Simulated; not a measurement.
All-electron atom: neutral radium in [Rn] 6d1 7s1 (not the ground configuration).

Method: scalar-relativistic Kohn-Sham, BLYP, spin-polarised, spherical densities, point nucleus; open shells are filled with parallel spins first (spin-orbit coupling, left out, can overturn this in heavy ions); computed with a radial shooting solver on a logarithmic mesh with Libxc functionals.

Energy parts (hartree):
| part | energy |
|---|---|
| total | -24975.4349 |
| kinetic | 28899.6214 |
| electron-nucleus | -62841.2703 |
| Hartree | 9403.6678 |
| exchange-correlation | -437.4538 |

Orbitals (lengths in bohr, moments of r in powers of bohr):
1s up: occ. 1; eigenvalue (hartree) -3831.208; <1/r> 113.8; <r^4> 2.465e-07; <r> 0.01455
1s down: occ. 1; eigenvalue (hartree) -3831.208; <1/r> 113.8; <r^4> 2.465e-07; <r> 0.01455
2s up: occ. 1; eigenvalue (hartree) -704.0624; <1/r> 26.77; <r^4> 0.00003451; <r> 0.06116
2s down: occ. 1; eigenvalue (hartree) -704.0621; <1/r> 26.77; <r^4> 0.00003451; <r> 0.06116
2p up: occ. 3; eigenvalue (hartree) -592.9352; <1/r> 22.83; <r^4> 0.00003023; <r> 0.05639
2p down: occ. 3; eigenvalue (hartree) -592.9350; <1/r> 22.83; <r^4> 0.00003023; <r> 0.05639
3s up: occ. 1; eigenvalue (hartree) -174.6140; <1/r> 9.896; <r^4> 0.001224; <r> 0.1578
3s down: occ. 1; eigenvalue (hartree) -174.6138; <1/r> 9.896; <r^4> 0.001224; <r> 0.1578
3p up: occ. 3; eigenvalue (hartree) -143.4133; <1/r> 8.773; <r^4> 0.001420; <r> 0.1611
3p down: occ. 3; eigenvalue (hartree) -143.4131; <1/r> 8.773; <r^4> 0.001420; <r> 0.1611
3d up: occ. 5; eigenvalue (hartree) -114.5567; <1/r> 8.181; <r^4> 0.001092; <r> 0.1463
3d down: occ. 5; eigenvalue (hartree) -114.5565; <1/r> 8.181; <r^4> 0.001092; <r> 0.1463
4s up: occ. 1; eigenvalue (hartree) -42.80695; <1/r> 4.298; <r^4> 0.02547; <r> 0.3438
4s down: occ. 1; eigenvalue (hartree) -42.80662; <1/r> 4.298; <r^4> 0.02547; <r> 0.3438
4p up: occ. 3; eigenvalue (hartree) -32.60398; <1/r> 3.815; <r^4> 0.03487; <r> 0.3687
4p down: occ. 3; eigenvalue (hartree) -32.60364; <1/r> 3.815; <r^4> 0.03487; <r> 0.3687
4d up: occ. 5; eigenvalue (hartree) -21.73272; <1/r> 3.443; <r^4> 0.04483; <r> 0.3843
4d down: occ. 5; eigenvalue (hartree) -21.73233; <1/r> 3.443; <r^4> 0.04483; <r> 0.3843
4f up: occ. 7; eigenvalue (hartree) -9.98185; <1/r> 3.086; <r^4> 0.05762; <r> 0.3877
4f down: occ. 7; eigenvalue (hartree) -9.98143; <1/r> 3.086; <r^4> 0.05762; <r> 0.3877
5s up: occ. 1; eigenvalue (hartree) -8.88074; <1/r> 1.894; <r^4> 0.5041; <r> 0.7312
5s down: occ. 1; eigenvalue (hartree) -8.87970; <1/r> 1.894; <r^4> 0.5041; <r> 0.7312
5p up: occ. 3; eigenvalue (hartree) -5.83419; <1/r> 1.634; <r^4> 0.8448; <r> 0.8255
5p down: occ. 3; eigenvalue (hartree) -5.83310; <1/r> 1.634; <r^4> 0.8447; <r> 0.8255
5d up: occ. 5; eigenvalue (hartree) -2.51171; <1/r> 1.322; <r^4> 1.980; <r> 0.9961
5d down: occ. 5; eigenvalue (hartree) -2.51040; <1/r> 1.322; <r^4> 1.978; <r> 0.9959
6s up: occ. 1; eigenvalue (hartree) -1.25860; <1/r> 0.7788; <r^4> 14.44; <r> 1.676
6s down: occ. 1; eigenvalue (hartree) -1.25433; <1/r> 0.7804; <r^4> 14.26; <r> 1.672
6p up: occ. 3; eigenvalue (hartree) -0.58599; <1/r> 0.6074; <r^4> 39.58; <r> 2.114
6p down: occ. 3; eigenvalue (hartree) -0.57718; <1/r> 0.6115; <r^4> 38.18; <r> 2.099
6d up: occ. 1; eigenvalue (hartree) -0.04300; <1/r> 0.2924; <r^4> 1282; <r> 4.477
7s up: occ. 1; eigenvalue (hartree) -0.11908; <1/r> 0.2625; <r^4> 1009; <r> 4.747

The highest occupied level is 6d up at -1.170 eV. Spin moment in Bohr magnetons: 2. The density falls to 0.001 e/bohr^3 at r = 5.32 bohr.

Run time: the run behind this took 0.33 s of wall time on one thread (processor not recorded).
